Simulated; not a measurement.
Consider the substitution at a C–C bond: `CC(C)C(C)C(C)C` + `OB(O)[TeH]` → `CC(C)[Te]B(O)O` + `CCC(C)C`.

Calculated with an electronic-structure code (gas phase, PBE0-D4/def2-TZVP geometries, no zero-point term in ΔE). CCSD(T)/CBS adds triple-zeta CCSD(T) − MP2 to the extrapolated MP2 energy (def2 sets, frozen cores). DFT in def2-TZVPP. def2 core potentials past Kr. For Te outer-core shells are correlated without core-valence functions, which leaves a few kJ/mol of doubt a bond. One conformer a species, not always the lowest.

Problem. Is it downhill or uphill in electronic energy at CCSD(T)/CBS, and by how much? (Estimate.)

Solution. The calculation gave: Downhill: ΔE = -29.1 kJ/mol.

Problem. What do these levels give: B2PLYP, PBE, BLYP, PBE0, BHLYP, MP2/def2-QZVPP? (Best estimate.)

Solution. Computed: B2PLYP -34.0, PBE -34.7, BLYP -43.2, PBE0 -30.3, BHLYP -31.2, MP2/def2-QZVPP -32.9 kJ/mol.

Largest T1 diagnostic among the species: 0.012.

At CCSD(T), def2-SVP lies +15.8 kJ/mol from the extrapolated value and def2-TZVPP +5.5 kJ/mol. Leaving LDA and LC-ωPBE aside and taking each functional with its dispersion term where it has one, the values, not all of them listed here, spread over 14.0 kJ/mol, from B2PLYP to B97M-V. LDA lies +20.6 kJ/mol from PBE without D4. In def2-TZVPP, CCSD(T) changes the Hartree–Fock value by +9.3 kJ/mol (the triples alone add −0.2 kJ/mol) and MP2 changes it by +3.2 kJ/mol.

Wall-clock times of runs on species here (7 to 26 atoms): PBE0-D4/def2-TZVPP single point (4 runs), 2.1 to 21 s each on 2 to 6 threads, plus one NVIDIA H100 GPU for 3 of the runs; PBE0-D4/def2-TZVP vibrational analysis (2 runs), 92 s to 2.9 min each on 2 to 3 threads, plus one NVIDIA H100 GPU for one of the runs. The processor was AMD EPYC 7R13 (where recorded). Some hosts and some GPUs were shared, so the times are rough. The program was a development build.
